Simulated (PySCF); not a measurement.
An unknown is described by computed data only.

Formula: C7H13N.

- NMR, other nuclei: isotropic shieldings of nuclei other than C and H, by class: 199 (1 N) ppm [GIAO PBE0/pcSseg-1]
- 1H NMR: chemical shifts (computed TMS as zero) by class: 3.64 (1 H), 3.10 (2 H), 2.58 (2 H), 1.89 (2 H), 1.59 (2 H), 1.52 (2 H), 1.24 (2 H) ppm [GIAO PBE0/pcSseg-1]
- 13C NMR: chemical shifts (computed TMS as zero) by class: 66.8 (1 C), 58.3 (2 C), 37.3 (2 C), 27.1 (2 C) ppm [GIAO PBE0/pcSseg-1]
- Rotational structure: rotational constants A, B, C: 3.659, 2.050, 1.562 GHz [GFN2-xTB]
- Dipole: 1.02 D [PBE0/pcSseg-1]

Electronic properties: PySCF, gas phase, density fitting. Levels stand in brackets. Geometry: GFN2-xTB, one conformer, isolated molecule. NMR values are class means; diastereotopic atoms form classes of their own.

Task: Give a SMILES that accounts for the data.

Result: Numbering: `[CH2:1]1[CH2:2][CH:3]2[CH2:4][CH2:5][CH2:6][N:7]2[CH2:8]1`. Its formula, C7H13N, gives 2 degrees of unsaturation: 2 rings and 0 π bonds in the structure found. 7 carbons fall into 4 classes; from least to most shielded: ring sp3 carbon bound to nitrogen [C3] (66.8 ppm), ring sp3 carbon bound to nitrogen [C6/C8] (58.3 ppm, 2 C, up to 2.4 ppm apart in this geometry), ring CH2 carbon [C2/C4] (37.3 ppm, 2 C, up to 2.9 ppm apart in this geometry), ring CH2 carbon [C1/C5] (27.1 ppm, 2 C, up to 6.8 ppm apart in this geometry). Hydrogen classes from least to most shielded: 1 H on an sp3 carbon bound to nitrogen, C3 (3.64 ppm), 2 H on 2 like atoms (sp3 carbon bound to nitrogen), C6/C8 (3.10 ppm), 2 H on 2 like atoms (sp3 carbon bound to nitrogen), C6/C8 (2.58 ppm), 2 H on 2 ring CH2 carbons, C2/C4 (1.89 ppm), 2 H on 2 ring CH2 carbons, C1/C5 (1.59 ppm), 2 H on 2 ring CH2 carbons, C1/C5 (1.52 ppm, a mean of values up to 0.6 ppm apart in this geometry), 2 H on 2 ring CH2 carbons, C2/C4 (1.24 ppm). The other shieldings belong to: 199 ppm, tertiary amine nitrogen [N7]. The optimised geometry has point group C1 and is an asymmetric top. Structure: `C1CC2CCCN2C1` (hexahydropyrrolizine). Computed isomers that give other values at the same levels: `CCC[C@@H]1C=CCN1` (13C chemical shifts (computed TMS as zero) by class: 143.9 (1 C), 137.5 (1 C), 71.8 (1 C), 60.1 (1 C), 45.2 (1 C), 25.9 (1 C), 17.4 (1 C) ppm); `C=C[C@@H]1CN1C(C)C` (13C chemical shifts (computed TMS as zero) by class: 152.0 (1 C), 120.2 (1 C), 62.6 (1 C), 43.8 (1 C), 34.6 (1 C), 25.0 (1 C), 24.3 (1 C) ppm); `C=NCC(C)=C(C)C` (13C chemical shifts (computed TMS as zero) by class: 152.2 (1 C), 138.9 (1 C), 132.3 (1 C), 71.0 (1 C), 23.5 (1 C), 22.7 (1 C), 20.1 (1 C) ppm). The assignments are read from this structure; whether some other isomer fits the data as well wasn't checked.

Time and hardware: 4 timed runs behind this (PBE0/pcSseg-1 NMR shielding; inputs of 21 atoms) needed 32 to 40 s of wall time each, on one thread of Arm Neoverse V1 or Arm Neoverse V2 (where recorded). Some hosts were shared with other jobs.
